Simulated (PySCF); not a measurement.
Choosing a molecule for a target property.

Species are written as SMILES; each is one conformer at its optimised geometry, gas phase, non-relativistic unless stated; the electronic structure was computed with PySCF and density fitting.

Dipoles, sizes and rotational constants follow the conformer. The torsions of the flexible species, by atom-mapped SMILES:
- `[NH2:1][GeH2:2][SiH3:3]`: H–N1–Ge2–Si3 177°, H–N1–Ge2–Si3 -60°
- `[BH2:1][GeH2:2][B:3]([F:4])[F:5]`: B1–Ge2–B3–F4 83°
- `[CH3:1][CH2:2][BH2-:3][NH3+:4]`: C1–C2–B3–N4 -62°

Question: Wanted: lowest triplet excitation (Tamm–Dancoff) above 6 eV (TDA PBE0/def2-SVPD) and vertical ionisation energy above 10.3 eV (ΔSCF PBE0/def2-SVPD), at PBE0-D3(BJ)/def2-SVP geometries. Which candidate meets both?
A. `[NH2][GeH2][SiH3]`
B. `CC(Br)=C=O`
C. `[BH3-][NH+](C)C`
D. `CC(C)F`
E. `[BH2][GeH2][B](F)F`

Answer: D. Computed values:
| species | lowest triplet excitation (Tamm–Dancoff) | vertical ionisation energy |
| --- | --- | --- |
| CC(Br)=C=O | 2.24 eV | 8.77 eV |
| [BH2][GeH2][B](F)F | 3.26 eV | 10.49 eV |
| [NH2][GeH2][SiH3] | 5.44 eV | 9.40 eV |
| [BH3-][NH+](C)C | 6.59 eV | 10.14 eV |
| CC(C)F | 8.45 eV | 11.60 eV |

Question: Wanted: static isotropic polarisability below 60 au (PBE0/def2-SVPD) and lowest singlet excitation above 7 eV (TDDFT PBE0/def2-SVPD), at PBE0-D3(BJ)/def2-SVP geometries. Which candidate meets both?
A. `[BH2][GeH2][B](F)F`
B. `CC(C)F`
C. `[NH2][GeH2][SiH3]`
D. `CC[BH2-][NH3+]`
E. `C(C)(Br)=C=O`
F. `C[O][Ga]([O]C)[O]C`

Answer: B. Computed values:
```
           species  static isotropic polarisability  lowest singlet excitation
            CC(C)F                          40.6 au                    8.75 eV
    CC[BH2-][NH3+]                          55.7 au                    6.07 eV
      C(C)(Br)=C=O                          61.3 au                    2.69 eV
[BH2][GeH2][B](F)F                          63.1 au                    4.16 eV
 [NH2][GeH2][SiH3]                          72.8 au                    5.81 eV
C[O][Ga]([O]C)[O]C                          76.0 au                    5.55 eV
```

Question: Wanted: HOMO energy above -7.5 eV (PBE0/def2-SVPD) and electronic spatial extent ⟨r²⟩ about the centre of nuclear charge above 330 bohr² (PBE0/def2-SVPD), at PBE0-D3(BJ)/def2-SVP geometries. Which candidate meets both?
A. `CC(C)F`
B. `C[NH+](C)[BH3-]`
C. `[BH2][GeH2][B](F)F`
D. `[NH2][GeH2][SiH3]`

Answer: D. Computed values:
```
           species  HOMO energy  electronic spatial extent ⟨r²⟩ about the centre of nuclear charge
            CC(C)F     -9.21 eV                                                          306 bohr²
[BH2][GeH2][B](F)F     -8.39 eV                                                          715 bohr²
   C[NH+](C)[BH3-]     -7.66 eV                                                          350 bohr²
 [NH2][GeH2][SiH3]     -7.34 eV                                                          543 bohr²
```

Question: Wanted: smallest rotational constant between 4 GHz and 4.7 GHz (PBE0-D3(BJ)/def2-SVP) and HOMO–LUMO gap above 6.5 eV (PBE0/def2-SVPD), at PBE0-D3(BJ)/def2-SVP geometries. Which candidate meets both?
A. `[BH3-][NH+](C)C`
B. `[NH2][GeH2][SiH3]`
C. `[BH2][GeH2][B](F)F`
D. `CC(Br)=C=O`
E. `CC(C)F`

Answer: A. Computed values:
```
           species  smallest rotational constant  HOMO–LUMO gap
        CC(Br)=C=O                     1.497 GHz        4.56 eV
[BH2][GeH2][B](F)F                     1.681 GHz        5.71 eV
 [NH2][GeH2][SiH3]                     2.434 GHz        7.21 eV
   [BH3-][NH+](C)C                     4.631 GHz        7.81 eV
            CC(C)F                     4.822 GHz        9.96 eV
```

Wall times: PBE0-D3(BJ)/def2-SVP geometry optimisation (5 runs, 8 to 14 atoms), 8.4 to 43 s each; TDDFT PBE0/def2-SVPD (7 runs, 8 to 16 atoms), 28 s to 2.1 min each. They ran on one thread of AMD EPYC 7B13 or Arm Neoverse N1 (where recorded). The times give a sense of scale, and aren't a controlled comparison. Some hosts were shared, so the times are rough.
